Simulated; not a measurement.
Reaction (ligand exchange at a B–N bond): `BNCS` + `C=C=CN` → `BNC=C=C` + `NCS`

Gas-phase electronic energies from the program, PBE0-D4/def2-TZVP geometries. CBS: MP2 limit from def2 TZ/QZ plus the TZ coupled-cluster correction, frozen cores. Functionals use def2-TZVPP. HSE06 is defined as in plane-wave codes. One conformer a species, not always the lowest.

```
     level  ΔE (kcal/mol)
r2SCANh-D4            1.4
    r2SCAN            1.5
   r2SCANh            1.4
     HSE06            1.3
```

(1) What does CCSD(T)/CBS give? (An estimate is asked.)

Largest T1 diagnostic among the species: 0.014.

Answers

(1) The program gave: +0.8 kcal/mol. The listed levels differ from it by 0.6, 0.7, 0.6, 0.5 kcal/mol.

Leaving LDA and LC-ωPBE aside and taking each functional with its dispersion term where it has one, the values, not all of them listed here, spread over 0.7 kcal/mol, from B97M-V to PBE-D4. At CCSD(T), def2-SVP lies +0.8 kcal/mol from the extrapolated value and def2-TZVPP +0.3 kcal/mol.

CCSD(T)/CBS has its own doubt, a few kJ/mol and more with outer-core shells, so smaller differences from it don't rank the levels.

Wall times of runs on species here (8 to 11 atoms): LC-wPBE/def2-TZVPP single point (4 runs), 1.6 to 3.4 s each; PBE0-D4/def2-TZVP vibrational analysis (4 runs), 53 s to 3.3 min each. They ran on 2 threads of various Arm Neoverse and Intel Xeon processors. The hosts were shared, and the program was a development build.
